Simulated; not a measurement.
C₄H₁₂O₄Ti (`C[O][Ti]([O]C)([O]C)[O]C`). Total charge 0; spin multiplicity 1. The structure was optimised at the PBE0-D4/def2-TZVP level. It is one conformer, not always the lowest.

```xyz
21

C     2.078   -1.915   -1.131
O     1.498   -0.759   -0.620
Ti   -0.001    0.000    0.000
O    -1.251   -1.268    0.191
C    -2.560   -1.644   -0.088
O    -0.607    1.241   -1.139
C    -0.813    2.598   -1.361
O     0.358    0.785    1.569
C     1.296    0.961    2.580
H     3.037   -2.104   -0.637
H     1.431   -2.787   -0.975
H     2.262   -1.807   -2.206
H    -2.585   -2.680   -0.443
H    -3.004   -1.004   -0.859
H    -3.177   -1.578    0.815
H    -1.817    2.764   -1.768
H    -0.084    2.981   -2.084
H    -0.717    3.173   -0.433
H     1.364    2.021    2.848
H     1.003    0.400    3.475
H     2.289    0.620    2.267
```

(1) What is the dipole moment at B3LYP/def2-TZVPP? (Estimate.)

(2) Give the Mulliken charges with B3LYP, PBE, ωB97M-V in def2-TZVPP. (Estimate.)

## Answers

(1) The program gave: 0.00 D, zero by symmetry or nearly so.

(2) The program gave:
| atom | B3LYP | PBE | ωB97M-V |
| --- | --- | --- | --- |
| C1 | -0.11 | -0.13 | -0.17 |
| O2 | -0.46 | -0.38 | -0.43 |
| Ti3 | 1.15 | 0.92 | 1.06 |
| O4 | -0.46 | -0.38 | -0.43 |
| C5 | -0.11 | -0.13 | -0.17 |
| O6 | -0.46 | -0.38 | -0.43 |
| C7 | -0.11 | -0.13 | -0.17 |
| O8 | -0.46 | -0.38 | -0.43 |
| C9 | -0.11 | -0.13 | -0.17 |
| H10 | 0.10 | 0.09 | 0.11 |
| H11 | 0.09 | 0.09 | 0.11 |
| H12 | 0.10 | 0.10 | 0.12 |
| H13 | 0.10 | 0.09 | 0.11 |
| H14 | 0.09 | 0.09 | 0.11 |
| H15 | 0.10 | 0.10 | 0.12 |
| H16 | 0.10 | 0.09 | 0.11 |
| H17 | 0.10 | 0.10 | 0.12 |
| H18 | 0.09 | 0.09 | 0.11 |
| H19 | 0.10 | 0.09 | 0.11 |
| H20 | 0.10 | 0.10 | 0.12 |
| H21 | 0.09 | 0.09 | 0.11 |

B3LYP here is the variant with VWN-RPA as its local correlation; programs differ in this.

Wall-clock times of runs on this molecule (21 atoms): PBE0-D4/def2-TZVPP single point, 2.5 s; B97M-V/def2-TZVPP single point, 3.4 s; wB97M-V/def2-TZVPP single point, 4.7 s; PBE0-D4/def2-TZVP relaxation, 30 s. They ran on one NVIDIA H100 GPU, with 4 threads of AMD EPYC 7R13. The hosts and some GPUs were shared, and the program was a development build.
